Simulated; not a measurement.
Cf3+, 95 electrons, occupied as [Hg] 5f9 6p5.75 6d0.25 (fractional occupations, a model configuration).

Method: scalar-relativistic Kohn-Sham, BLYP, spin-polarised, spherical densities, finite nucleus; open shells are filled with parallel spins first (spin-orbit coupling, left out, can overturn this in heavy ions); Fermi nuclear charge, rms radius 5.84 fm (estimated from 0.836 A^(1/3) + 0.57 fm); computed with a radial shooting solver on a logarithmic mesh with Libxc functionals.

Energy parts (Ry):
part                        energy
total                  -65825.1268
kinetic                 79570.8663
electron-nucleus      -168407.9897
Hartree                 24072.6773
exchange-correlation    -1060.6806

Orbitals (lengths in bohr, moments of r in powers of bohr; r(90%) holds 90 % of the orbital's charge):
orbital	occ.	eigenvalue (Ry)	r(90%)
1s up	1	-9961.052	0.0231
1s down	1	-9961.052	0.0231
2s up	1	-1910.984	0.0815
2s down	1	-1910.982	0.0815
2p up	3	-1550.874	0.0809
2p down	3	-1550.872	0.0809
3s up	1	-493.7845	0.198
3s down	1	-493.7343	0.198
3p up	3	-395.2602	0.210
3p down	3	-395.2070	0.210
3d up	5	-317.7858	0.198
3d down	5	-317.7436	0.198
4s up	1	-131.9250	0.413
4s down	1	-131.8920	0.413
4p up	3	-99.81444	0.453
4p down	3	-99.78685	0.453
4d up	5	-70.32630	0.479
4d down	5	-70.29548	0.479
4f up	7	-40.13088	0.485
4f down	7	-40.08233	0.485
5s up	1	-31.81413	0.831
5s down	1	-31.65936	0.829
5p up	3	-21.59597	0.947
5p down	3	-21.39937	0.945
5d up	5	-11.61691	1.12
5d down	5	-11.38841	1.12
6s up	1	-6.33611	1.82
6s down	1	-6.12748	1.83
6p up	3	-3.87236	2.28
6p down	2.75	-3.71439	2.32
5f up	7	-2.54236	1.76
5f down	2	-2.31693	1.81
6d up	0.25	-1.77844	3.45
6d down	0	-1.70020	3.57

The highest occupied level is 6d up at -24.197 eV. The spin density at the nucleus is -25.36 e/bohr^3 (1s -0.59, 2s -2.97, 3s -21.25, 4s 20.64, 5s -75.24, 6s 54.05). The density falls to 0.001 e/bohr^3 at r = 3.45 bohr.

Run on one thread of a shared host, so times are rough (Intel(R) Xeon(R) Platinum 8259CL CPU @ 2.50GHz): 0.53 s of CPU time, 0.53 s wall, 16 iterations on 2259 mesh points.
